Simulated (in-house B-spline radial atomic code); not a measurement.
Inner levels of fermium as electrons are removed. A shift is the extra binding of the orbital against the neutral atom ([Rn] 5f5/2(6) 5f7/2(6) 7s2). The density at the nucleus is averaged over the nuclear charge. Computed with a radial B-spline atomic code at the basis-set limit: Dirac-Hartree-Fock, jj configuration that fills j = l - 1/2 first, finite nuclei.

A number in brackets counts the electrons of a j subshell.

```json
{"ion": "Fm90+", "configuration": "[He] 2s2 2p6", "shift of 1s1/2 (eV)": "10084.5", "radius of 1s1/2 (bohr)": "0.011991", "Σ<r²> (bohr²)": "0.022177", "change of density at nucleus (bohr⁻³)": "-525757"}
{"ion": "Fm91+", "configuration": "[He] 2s2 2p1/2(2) 2p3/2(3)", "shift of 1s1/2 (eV)": "10729.5", "radius of 1s1/2 (bohr)": "0.011987", "Σ<r²> (bohr²)": "0.018998", "change of density at nucleus (bohr⁻³)": "-511069"}
{"ion": "Fm92+", "configuration": "[He] 2s2 2p1/2(2) 2p3/2(2)", "shift of 1s1/2 (eV)": "11379.4", "radius of 1s1/2 (bohr)": "0.011982", "Σ<r²> (bohr²)": "0.015878", "change of density at nucleus (bohr⁻³)": "-496225"}
{"ion": "Fm93+", "configuration": "[He] 2s2 2p1/2(2) 2p3/2(1)", "shift of 1s1/2 (eV)": "12034.3", "radius of 1s1/2 (bohr)": "0.011978", "Σ<r²> (bohr²)": "0.012816", "change of density at nucleus (bohr⁻³)": "-481226"}
{"ion": "Fm94+", "configuration": "[He] 2s2 2p1/2(2)", "shift of 1s1/2 (eV)": "?", "radius of 1s1/2 (bohr)": "?", "Σ<r²> (bohr²)": "?", "change of density at nucleus (bohr⁻³)": "?"}
{"ion": "Fm95+", "configuration": "[He] 2s2 2p1/2(1)", "shift of 1s1/2 (eV)": "?", "radius of 1s1/2 (bohr)": "?", "Σ<r²> (bohr²)": "?", "change of density at nucleus (bohr⁻³)": "?"}
{"ion": "Fm96+", "configuration": "[He] 2s2", "shift of 1s1/2 (eV)": "14490.6", "radius of 1s1/2 (bohr)": "0.01195", "Σ<r²> (bohr²)": "0.0059563", "change of density at nucleus (bohr⁻³)": "-644725"}
{"ion": "Fm97+", "configuration": "[He] 2s1", "shift of 1s1/2 (eV)": "15205.6", "radius of 1s1/2 (bohr)": "0.011949", "Σ<r²> (bohr²)": "0.0031611", "change of density at nucleus (bohr⁻³)": "-1.44083e+06"}
{"ion": "Fm98+", "configuration": "1s2", "shift of 1s1/2 (eV)": "?", "radius of 1s1/2 (bohr)": "?", "Σ<r²> (bohr²)": "?", "change of density at nucleus (bohr⁻³)": "?"}
{"ion": "Fm99+", "configuration": "1s1", "shift of 1s1/2 (eV)": "18131.4", "radius of 1s1/2 (bohr)": "0.011881", "Σ<r²> (bohr²)": "0.00020055", "change of density at nucleus (bohr⁻³)": "-6.30994e+06"}
```

Problem. Fill in the row of Fm94+.

Solution. shift of 1s1/2 (eV): 12694.2; radius of 1s1/2 (bohr): 0.011973; Σ<r²> (bohr²): 0.0098124; change of density at nucleus (bohr⁻³): -466071.

Problem. Fill in the row of Fm95+.

Solution. shift of 1s1/2 (eV): 13587.8; radius of 1s1/2 (bohr): 0.011961; Σ<r²> (bohr²): 0.0078603; change of density at nucleus (bohr⁻³): -553875.

Problem. Fill in the row of Fm98+.

Solution. shift of 1s1/2 (eV): 15925.2; radius of 1s1/2 (bohr): 0.011943; Σ<r²> (bohr²): 0.00040541; change of density at nucleus (bohr⁻³): -2.24933e+06.

Time and hardware: 11 timed runs behind this needed 0.07 to 2.4 s of wall time each (median 0.12 s), on one thread (processor not recorded).
